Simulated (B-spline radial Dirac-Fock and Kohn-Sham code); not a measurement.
# Electron momentum distribution of No⁶⁹⁺: Compton profiles

System: nobelium as No⁶⁹⁺ in the configuration [Ar] 3d10 4s2 4p3.

Model: the impulse approximation on configuration-average Dirac-Fock orbitals. Program: a radial B-spline solver. pz is in atomic units of momentum; subshell profiles are per electron, for a selection of subshells; open shells are spread over both j values by their weights.

```
  pz   J total   J 1s1/2   J 3p3/2   J 4s1/2   J 4p3/2
   0    0.9550   0.00624    0.0321    0.0820    0.0566
0.67    0.9515   0.00624    0.0321    0.0805    0.0566
0.97    0.9477   0.00624    0.0321    0.0789    0.0566
 1.4    0.9399   0.00624    0.0321    0.0758    0.0565
 2.1    0.9216   0.00624    0.0321    0.0687    0.0560
   3    0.8890   0.00623    0.0320    0.0574    0.0544
 4.4    0.8232   0.00622    0.0316    0.0387    0.0487
 6.5    0.7122   0.00619    0.0300    0.0188    0.0333
 9.5    0.5784   0.00613    0.0251    0.0114    0.0131
  14    0.4379   0.00600    0.0146   0.00930   0.00631
  20    0.2805   0.00577   0.00473   0.00247   0.00428
  30    0.1310   0.00524   0.00154   0.00125  0.000628
  43   0.05752   0.00443   0.00130  0.000444  0.000464
  63   0.02127   0.00319  0.000456  4.92e-05  0.000183
  92  0.007810   0.00185  8.02e-05  3.73e-05  3.22e-05
 130  0.003038  0.000898  1.17e-05  2.14e-05  4.61e-06
```

J(0) = 0.9550. The 4s1/2 subshell gives the largest part, 17 %.

Mean momentum ⟨p⟩ by subshell (a.u.): 1s1/2 138, 2s1/2 49.0, 2p1/2 62.9, 2p3/2 46.8, 3s1/2 24.3, 3p1/2 28.7, 3p3/2 24.1, 3d3/2 28.7, 3d5/2 27.4, 4s1/2 15.0, 4p1/2 16.8, 4p3/2 15.1.

Values without a named source are computed, but for edge energies of neutral atoms, which are taken from tables.
